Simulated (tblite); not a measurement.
Parent: `[CH2:1]=[CH:2][Si@@H:3]([OH:4])[N:5]([CH3:6])[CH3:7]` with C1–C2–Si3–O4 -62°, C2–Si3–O4–H 57°, C2–Si3–N5–C6 -167°, C4H11NOSi.

The geometries are computed with GFN2-xTB (gas phase). One conformer each, not checked by frequencies here.

```csv
coordinate of the parent,value
C1=C2,1.323 Å
C2–Si3,1.888 Å
Si3–O4,1.630 Å
Si3–N5,1.725 Å
N5–C6,1.443 Å
N5–C7,1.442 Å
C1–C2–Si3,124.9°
C2–Si3–O4,113.6°
C2–Si3–N5,106.3°
O4–Si3–N5,108.5°
Si3–N5–C6,120.1°
Si3–N5–C7,122.3°
C6–N5–C7,112.1°
```

How does the shared frame change in `[CH2:1]=[CH:2][Si@H:3]([OH:4])[N:5]([CH3:6])[CH2:7][CH3:8]` with C1–C2–Si3–O4 -153°, C2–Si3–O4–H 53°, C2–Si3–N5–C6 156°, Si3–N5–C7–C8 -82°, C5H13NOSi? Atoms pair as C1 = C1, C2 = C2, Si3 = Si3, O4 = O4, N5 = N5, C6 = C6, C7 = C7 (parent first).

```json
{"parent": "C1=C2", "relative": "C1=C2", "value in the relative": "1.322 Å", "change": "-0.001"}
{"parent": "C2–Si3", "relative": "C2–Si3", "value in the relative": "1.884 Å", "change": "-0.004"}
{"parent": "Si3–O4", "relative": "Si3–O4", "value in the relative": "1.634 Å", "change": "+0.004"}
{"parent": "Si3–N5", "relative": "Si3–N5", "value in the relative": "1.716 Å", "change": "-0.009"}
{"parent": "N5–C6", "relative": "N5–C6", "value in the relative": "1.443 Å", "change": "0.000"}
{"parent": "N5–C7", "relative": "N5–C7", "value in the relative": "1.443 Å", "change": "+0.001"}
{"parent": "C1–C2–Si3", "relative": "C1–C2–Si3", "value in the relative": "124.8°", "change": "-0.1"}
{"parent": "C2–Si3–O4", "relative": "C2–Si3–O4", "value in the relative": "112.1°", "change": "-1.5"}
{"parent": "C2–Si3–N5", "relative": "C2–Si3–N5", "value in the relative": "107.7°", "change": "+1.4"}
{"parent": "O4–Si3–N5", "relative": "O4–Si3–N5", "value in the relative": "103.2°", "change": "-5.3"}
{"parent": "Si3–N5–C6", "relative": "Si3–N5–C6", "value in the relative": "121.0°", "change": "+0.9"}
{"parent": "Si3–N5–C7", "relative": "Si3–N5–C7", "value in the relative": "120.4°", "change": "-1.9"}
{"parent": "C6–N5–C7", "relative": "C6–N5–C7", "value in the relative": "114.4°", "change": "+2.3"}
```

Of the parent's bonds, Si3–N5 changes most (-0.009 Å). Bonds of the relative outside the shared frame: C7–C8 1.529 Å. Point group C1 → C1.

How does the shared frame change in `[CH2:1]=[CH:2][Si@@H:3]([OH:4])[N:5]([CH3:6])[CH2:7]/[CH:8]=[N:9]/[CH3:10]` with C1–C2–Si3–O4 3°, C2–Si3–O4–H 72°, C2–Si3–N5–C6 50°, Si3–N5–C7–C8 67°, N5–C7–C8–N9 -93°, C6H14N2OSi? Atoms pair as C1 = C1, C2 = C2, Si3 = Si3, O4 = O4, N5 = N5, C6 = C7, C7 = C6 (parent first).

| parent | relative | value in the relative | change |
| --- | --- | --- | --- |
| C1=C2 | C1=C2 | 1.324 Å | +0.001 |
| C2–Si3 | C2–Si3 | 1.893 Å | +0.005 |
| Si3–O4 | Si3–O4 | 1.619 Å | -0.011 |
| Si3–N5 | Si3–N5 | 1.739 Å | +0.014 |
| N5–C6 | N5–C7 | 1.451 Å | +0.008 |
| N5–C7 | N5–C6 | 1.439 Å | -0.003 |
| C1–C2–Si3 | C1–C2–Si3 | 124.3° | -0.6 |
| C2–Si3–O4 | C2–Si3–O4 | 111.6° | -2.0 |
| C2–Si3–N5 | C2–Si3–N5 | 110.5° | +4.2 |
| O4–Si3–N5 | O4–Si3–N5 | 108.4° | -0.1 |
| Si3–N5–C6 | Si3–N5–C7 | 119.2° | -0.9 |
| Si3–N5–C7 | Si3–N5–C6 | 121.1° | -1.2 |
| C6–N5–C7 | C7–N5–C6 | 115.2° | +3.1 |

Of the parent's bonds, Si3–N5 changes most (+0.014 Å). Bonds of the relative outside the shared frame: C7–C8 1.499, C8=N9 1.257, N9–C10 1.429 Å. Point group C1 → C1.

How does the shared frame change in `[CH2:1]=[CH:2][Si@H:3]([OH:4])[N:5]([CH3:6])[CH2:7][CH2:8][C:9]#[N:10]` with C1–C2–Si3–O4 17°, C2–Si3–O4–H -63°, C2–Si3–N5–C6 172°, Si3–N5–C7–C8 -77°, N5–C7–C8–C9 -77°, C6H12N2OSi? Atoms pair as C1 = C1, C2 = C2, Si3 = Si3, O4 = O4, N5 = N5, C6 = C6, C7 = C7 (parent first).

```json
{"parent": "C1=C2", "relative": "C1=C2", "value in the relative": "1.323 Å", "change": "0.000"}
{"parent": "C2–Si3", "relative": "C2–Si3", "value in the relative": "1.885 Å", "change": "-0.003"}
{"parent": "Si3–O4", "relative": "Si3–O4", "value in the relative": "1.624 Å", "change": "-0.006"}
{"parent": "Si3–N5", "relative": "Si3–N5", "value in the relative": "1.731 Å", "change": "+0.006"}
{"parent": "N5–C6", "relative": "N5–C6", "value in the relative": "1.446 Å", "change": "+0.003"}
{"parent": "N5–C7", "relative": "N5–C7", "value in the relative": "1.435 Å", "change": "-0.007"}
{"parent": "C1–C2–Si3", "relative": "C1–C2–Si3", "value in the relative": "124.9°", "change": "0.0"}
{"parent": "C2–Si3–O4", "relative": "C2–Si3–O4", "value in the relative": "114.5°", "change": "+0.9"}
{"parent": "C2–Si3–N5", "relative": "C2–Si3–N5", "value in the relative": "106.1°", "change": "-0.2"}
{"parent": "O4–Si3–N5", "relative": "O4–Si3–N5", "value in the relative": "108.9°", "change": "+0.4"}
{"parent": "Si3–N5–C6", "relative": "Si3–N5–C6", "value in the relative": "119.4°", "change": "-0.7"}
{"parent": "Si3–N5–C7", "relative": "Si3–N5–C7", "value in the relative": "121.6°", "change": "-0.7"}
{"parent": "C6–N5–C7", "relative": "C6–N5–C7", "value in the relative": "114.2°", "change": "+2.1"}
```

Of the parent's bonds, Si3–O4, Si3–N5 and N5–C7 change most and about equally (-0.007 to +0.006 Å). Bonds of the relative outside the shared frame: C7–C8 1.549, C8–C9 1.437, C9≡N10 1.144 Å. Point group C1 → C1.

Time and hardware: 4 timed runs behind this (GFN2-xTB geometry optimisation; inputs of 18 to 24 atoms) needed 0.75 to 3.6 s of wall time each, on one thread of Arm Neoverse N1. The hosts were shared with other jobs, which can slow a run.
